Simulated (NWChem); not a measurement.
CH₇GaS; SMILES of its parts S.[CH3][GaH2]

```xyz
10

Ga    -0.4588    -0.6880     0.0000
H     -1.2692    -0.6201     1.3633
H     -1.2692    -0.6201    -1.3633
C      1.4043    -1.4011     0.0000
H      1.9620    -1.0954    -0.8918
H      1.3617    -2.4976     0.0000
H      1.9620    -1.0954     0.8918
S      0.0664     1.9782     0.0000
H      0.9932     2.0062     0.9809
H      0.9932     2.0062    -0.9809
```
Atoms are numbered in this order, from 1.

Program: NWChem. Pople sets run with spherical d functions. Coordinates come from a B3LYP/6-31G* (spherical d) optimisation. Level PBE/6-31G*: energy and gradient on several grids; changes count from the extra-fine grid, which is no exact limit either.

```csv
grid,size of the energy change (μHa),largest change of a gradient component (μHa/bohr)
xcoarse,3000,2000
coarse,200,1000
medium,30,100
fine,< 10,< 30
xfine,< 10,< 30
```
